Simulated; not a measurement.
Total energies of Nb₂C₂ from the program at PBE-D4/def2-TZVP, gas phase (1 Eh = 27.2114 eV = 2625.5 kJ/mol). The reference geometry is relaxed at PBE-D4/def2-TZVP.

```xyz
4

Nb   -0.471   -0.900   -0.778
Nb    0.826    0.625    0.753
C     0.283    0.830   -1.066
C    -0.637   -0.554    1.091
```

| state | geometry | energy (Eh) |
| --- | --- | --- |
| charge 0 singlet | reference | -190.00503 |
| charge 1 doublet | reference | -189.76109 |
| charge 0 triplet | relaxed at PBE-D4/def2-TZVP | -189.99765 |
| charge 0 quintet | relaxed at PBE-D4/def2-TZVP | -189.92564 |

In the def2 sets Nb takes a core potential; there is no spin–orbit coupling.

Task: Work out the vertical ionisation energy to the doublet.

Result: E(charge 1 doublet) − E(charge 0 singlet) = -189.76109 − (-190.00503) = 0.24394 Eh = 6.64 eV. For comparison, −ε of the highest occupied level is 4.13 eV at this level, 2.51 eV less.

Task: Which of the charge 0 states is lowest, and how far above it are the others?

Result: The singlet. triplet: -189.99765 − (-190.00503) = 0.00738 Eh = 19.4 kJ/mol; quintet: -189.92564 − (-190.00503) = 0.07939 Eh = 208.4 kJ/mol.

The structure comes from a short search, and lower isomers may exist.

Time and hardware: 4 timed runs behind this (PBE-D4/def2-TZVP single point; inputs of 4 atoms) needed 1.4 to 3.3 s of wall time each, on 4 threads of Arm Neoverse V1. Launch command: `dft run in.yaml --threads 4 --pin off --events-out ev --progress --plain --max-ram 3916MiB`. The hosts were shared with other jobs. The program was a development build.
